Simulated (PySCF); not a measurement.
Field gradients from PBE0/pcSseg-1 densities (PySCF, non-relativistic) at GFN2-xTB geometries, isolated species, one conformer each; χzz is the principal value of largest magnitude, with Q(14N) = 0.02044 b. GFN2-xTB bond lengths can be off by several hundredths of an ångström, more for odd bonds, and the gradients follow them. With so small a basis the couplings can be 20 % off.

**Question.** These 14N couplings (χzz in MHz, η) are listed in rising order: (-5.782, 0.03); (-5.418, 0.00); (-5.033, 0.36); (-4.589, 0.07); (-3.777, 0.31); (2.715, 0.88). Assign them to: N5 (pyridine-type nitrogen) in `[CH3:1][c:2]1[nH:3][n:4][n:5][c:6]1[SiH3:7]`; N6 (pyrrole-type nitrogen) in `[CH3:1][c:2]1[n:3][cH:4][n:5][n:6]1[SiH3:7]`; the nitrile nitrogen of `C#CC(=C)/C=C\C#N`; the silicon-bound nitrogen of `CN[SiH2][C@H](F)C[SiH3]`; N5 (enamine nitrogen) in `[CH2:1]=[C:2]([SiH2:3][NH2:4])[N:5]([CH3:6])[CH2:7][CH2:8][SiH3:9]`; the nitrogen bridging silicon atoms of `CCC(C)(C)[SiH]1N[SiH2]N1`.

**Answer.** -5.782 MHz, η 0.03: N5 (enamine nitrogen) in `[CH2:1]=[C:2]([SiH2:3][NH2:4])[N:5]([CH3:6])[CH2:7][CH2:8][SiH3:9]`; -5.418 MHz, η 0.00: N5 (pyridine-type nitrogen) in `[CH3:1][c:2]1[nH:3][n:4][n:5][c:6]1[SiH3:7]`; -5.033 MHz, η 0.36: the silicon-bound nitrogen of `CN[SiH2][C@H](F)C[SiH3]`; -4.589 MHz, η 0.07: the nitrile nitrogen of `C#CC(=C)/C=C\C#N`; -3.777 MHz, η 0.31: the nitrogen bridging silicon atoms of `CCC(C)(C)[SiH]1N[SiH2]N1`; 2.715 MHz, η 0.88: N6 (pyrrole-type nitrogen) in `[CH3:1][c:2]1[n:3][cH:4][n:5][n:6]1[SiH3:7]`.

All sites together:

| nucleus | site | Vzz (au) | η | χzz (MHz) |
| --- | --- | --- | --- | --- |
| 14N | N5 (pyridine-type nitrogen) in [CH3:1][c:2]1[nH:3][n:4][n:5][c:6]1[SiH3:7] | -1.128 | 0.00 | -5.418 |
| 14N | N6 (pyrrole-type nitrogen) in [CH3:1][c:2]1[n:3][cH:4][n:5][n:6]1[SiH3:7] | 0.565 | 0.88 | 2.715 |
| 14N | the nitrile nitrogen of C#CC(=C)/C=C\C#N | -0.956 | 0.07 | -4.589 |
| 14N | the silicon-bound nitrogen of CN[SiH2][C@H](F)C[SiH3] | -1.048 | 0.36 | -5.033 |
| 14N | N5 (enamine nitrogen) in [CH2:1]=[C:2]([SiH2:3][NH2:4])[N:5]([CH3:6])[CH2:7][CH2:8][SiH3:9] | -1.204 | 0.03 | -5.782 |
| 14N | the nitrogen bridging silicon atoms of CCC(C)(C)[SiH]1N[SiH2]N1 | -0.787 | 0.31 | -3.777 |

Timing: 6 timed runs behind this (PBE0/pcSseg-1 NMR shielding; inputs of 13 to 25 atoms) took 16 s to 3.6 min of wall time each (median 34 s), on one thread of Arm Neoverse V1 or Intel Xeon at 2.5 GHz (where recorded). Some hosts were shared, so the times are rough.
